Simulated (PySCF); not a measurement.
PySCF input (M06-2X/def2-TZVPD):

```python
from pyscf import gto, scf, dft

mol = gto.M(
    atom='''
    Si   -0.00000000   -0.00000000   -0.10196874
    H     0.00000000    0.00000000    1.42756239
    ''',
    basis='def2-tzvpd',
    charge=1,
    spin=0,
    verbose=4,
)

mf = dft.RKS(mol, xc='m062x').density_fit(auxbasis='def2-universal-jkfit')
mf.grids.level = 4
mf.conv_tol = 1e-9
mf.max_cycle = 100
mf.max_memory = 1500
mf.kernel()
if not mf.converged:
    mf = mf.newton()
    mf.kernel(mf.make_rdm1())
mf.analyze()
```

End of the output:

```
Extra cycle  E= -289.67828337833  delta_E= -9.04e-12  |g|= 1.3e-06  |ddm|= 8.88e-06
converged SCF energy = -289.67828337833
**** SCF Summaries ****
Total Energy =                        -289.678283378329525
Nuclear Repulsion Energy =               4.843628748425670
One-electron Energy =                 -406.066520614393085
Two-electron Energy =                  111.544608487637888
Two-electron Coulomb Energy =          132.465941919568166
DFT Exchange-Correlation Energy =      -20.921333431930275
HOMO-LUMO gap [eV] =                     7.013831947501250
**** MO energy ****
MO #1   energy= -67.3991807163273  occ= 2
MO #2   energy= -5.9283146152634   occ= 2
MO #3   energy= -4.23582962587569  occ= 2
MO #4   energy= -4.23582962587566  occ= 2
MO #5   energy= -4.22922268091928  occ= 2
MO #6   energy= -0.832442935794941 occ= 2
MO #7   energy= -0.605247613259165 occ= 2
MO #8   energy= -0.34749404119392  occ= 0
MO #9   energy= -0.347494041193918 occ= 0
MO #10  energy= -0.163216859178149 occ= 0
MO #11  energy= -0.14272308543298  occ= 0
MO #12  energy= -0.094297668376874 occ= 0
MO #13  energy= -0.094297668376856 occ= 0
MO #14  energy= -0.0920241388416889 occ= 0
MO #15  energy= -0.0920235876229783 occ= 0
MO #16  energy= -0.05984196669068  occ= 0
MO #17  energy= -0.00109577562748005 occ= 0
MO #18  energy= -0.00109577562746448 occ= 0
MO #19  energy= 0.00189861759273406 occ= 0
MO #20  energy= 0.0640651756988357 occ= 0
MO #21  energy= 0.0640651756988472 occ= 0
MO #22  energy= 0.100283339306882  occ= 0
MO #23  energy= 0.100284266962249  occ= 0
MO #24  energy= 0.122222050138094  occ= 0
MO #25  energy= 0.141421633380464  occ= 0
MO #26  energy= 0.141421633380468  occ= 0
MO #27  energy= 0.170626244240214  occ= 0
MO #28  energy= 0.262249934633589  occ= 0
MO #29  energy= 0.395230284072952  occ= 0
MO #30  energy= 0.727193407244481  occ= 0
MO #31  energy= 0.727193407244483  occ= 0
MO #32  energy= 0.732924336912838  occ= 0
MO #33  energy= 0.732926465248707  occ= 0
MO #34  energy= 0.763418736133269  occ= 0
MO #35  energy= 0.763418736133273  occ= 0
MO #36  energy= 0.785904759808086  occ= 0
MO #37  energy= 0.785906805032707  occ= 0
MO #38  energy= 0.818237720748207  occ= 0
MO #39  energy= 0.823144246207047  occ= 0
MO #40  energy= 0.823144246207052  occ= 0
MO #41  energy= 0.934180211753454  occ= 0
MO #42  energy= 0.934180211753455  occ= 0
MO #43  energy= 0.9542624527671    occ= 0
MO #44  energy= 1.20060274817255   occ= 0
MO #45  energy= 1.64691953382134   occ= 0
MO #46  energy= 1.64691953382135   occ= 0
MO #47  energy= 2.10470914697583   occ= 0
MO #48  energy= 2.56810222458484   occ= 0
MO #49  energy= 5.74029424957411   occ= 0
MO #50  energy= 5.74029424957414   occ= 0
MO #51  energy= 5.94305545246547   occ= 0
MO #52  energy= 9.36099477643726   occ= 0
 ** Mulliken pop on meta-lowdin orthogonal AOs  **
 ** Mulliken pop  **
pop of  0 Si 1s           1.99999
pop of  0 Si 2s           1.99970
pop of  0 Si 3s           1.84962
pop of  0 Si 4s           0.00963
pop of  0 Si 5s           0.00014
pop of  0 Si 6s           0.00011
pop of  0 Si 2px          1.99990
pop of  0 Si 2py          1.99990
pop of  0 Si 2pz          1.99996
pop of  0 Si 3px          0.00003
pop of  0 Si 3py          0.00003
pop of  0 Si 3pz          1.07660
pop of  0 Si 4px          0.00002
pop of  0 Si 4py          0.00002
pop of  0 Si 4pz          0.02147
pop of  0 Si 5px          0.00004
pop of  0 Si 5py          0.00004
pop of  0 Si 5pz          0.00012
pop of  0 Si 6px          0.00000
pop of  0 Si 6py          0.00000
pop of  0 Si 6pz          0.00003
pop of  0 Si 3dxy         0.00000
pop of  0 Si 3dyz         0.00000
pop of  0 Si 3dz^2        0.02103
pop of  0 Si 3dxz         0.00000
pop of  0 Si 3dx2-y2      0.00000
pop of  0 Si 4dxy         0.00000
pop of  0 Si 4dyz         0.00000
pop of  0 Si 4dz^2        0.00092
pop of  0 Si 4dxz         0.00000
pop of  0 Si 4dx2-y2      0.00000
pop of  0 Si 5dxy         0.00000
pop of  0 Si 5dyz         0.00000
pop of  0 Si 5dz^2        0.00015
pop of  0 Si 5dxz         0.00000
pop of  0 Si 5dx2-y2      0.00000
pop of  0 Si 4f-3         0.00000
pop of  0 Si 4f-2         0.00000
pop of  0 Si 4f-1         0.00000
pop of  0 Si 4f+0         0.00051
pop of  0 Si 4f+1         0.00000
pop of  0 Si 4f+2         0.00000
pop of  0 Si 4f+3         0.00000
pop of  1 H 1s            1.00211
pop of  1 H 2s            0.00938
pop of  1 H 3s            0.00093
pop of  1 H 2px           0.00000
pop of  1 H 2py           0.00000
pop of  1 H 2pz           0.00711
pop of  1 H 3px           0.00000
pop of  1 H 3py           0.00000
pop of  1 H 3pz           0.00049
 ** Mulliken atomic charges  **
charge of    0Si =      1.02002
charge of    1H =     -0.02002

WARN: System has nonzero charge 1; the dipole moment is origin-dependent.
Location of origin: [0. 0. 0.]

Dipole moment(X, Y, Z, Debye):  0.00000, -0.00000,  0.16627
```

This state (charge 1, singlet) is run at the relaxed geometry of the species with charge 0 and multiplicity 2.
